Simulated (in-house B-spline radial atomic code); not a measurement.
## Binding energies in Tl VIII (Tl7+)

NIST's tabulated ground configuration is [Xe] 4f14 5d6; each binding energy is the energy of the ion with one electron taken from that subshell, relaxed, less that of the parent. Method: Dirac-Hartree-Fock, average of configuration, Fermi nucleus of rms radius 5.4759 fm. Calculated with a radial B-spline atomic code at the basis-set limit. Energies include first-order Breit, QED and recoil terms.

```
subshell  X-ray name  binding energy (eV)  -ε (eV)  relaxation (eV)
      1s           K                85643  86207.7             90.8
      2s          L1              15470.7  15585.1             53.2
   2p1/2          L2              14816.5  14934.9             58.1
   2p3/2          L3              12774.5  12866.0             54.1
      3s          M1               3829.2   3870.4             28.6
   3p1/2          M2               3537.4   3579.0             29.8
   3p3/2          M3               3078.5   3113.0             27.6
      4s          N1                969.8    983.3             10.6
   4p1/2          N2                843.8    856.9             10.6
   4p3/2          N3                731.5    742.1              9.3
      5s          O1                250.9    253.4              1.9
   4f5/2          N6                  237    245.6              8.8
   4f7/2          N7                232.6    240.8              8.6
   5p1/2          O2                205.1    207.2              1.7
   5p3/2          O3                183.5    185.0              1.4
      5d        O4,5                117.6    118.4              0.9
```

Relaxation = -ε minus the binding energy without Breit, QED and recoil terms.

Emission lines follow as differences of binding energies, with λ = 12398.42 eV·Å / E:

```json
{"line": "K-L3", "holes": "1s → 2p3/2", "energy (eV)": "72868.5", "wavelength (Å)": "0.17015"}
{"line": "K-L2", "holes": "1s → 2p1/2", "energy (eV)": "70826.5", "wavelength (Å)": "0.17505"}
{"line": "K-M3", "holes": "1s → 3p3/2", "energy (eV)": "82564.5", "wavelength (Å)": "0.15017"}
{"line": "L1-M3", "holes": "2s → 3p3/2", "energy (eV)": "12392.2", "wavelength (Å)": "1.0005"}
{"line": "L3-M1", "holes": "2p3/2 → 3s", "energy (eV)": "8945.3", "wavelength (Å)": "1.386"}
```

Q: What screening constant σ does Moseley's law, E = (3/4)·13.6057 eV·(Z - σ)², need for K-L3?

A: σ = -3.50.

Moseley's non-relativistic formula needs a falling, then negative, screening constant for heavy elements, because relativity binds the 1s electron more strongly than the formula allows.

Q: What does it cost to remove both a 4p1/2 and a 4f7/2 electron?

A: 1114.3 eV, which is 37.93 eV more than the two single binding energies together.

Q: What does it cost to remove two 2s electrons?

A: 31202 eV, which is 261 eV more than the two single binding energies together.

Q: What does it cost to remove both a 1s and a 2p3/2 electron?

A: 98802 eV, which is 384.2 eV more than the two single binding energies together.

Timing: 34 timed runs behind this took 1 to 1.8 s of wall time each (median 1.1 s), on one thread (processor not recorded).
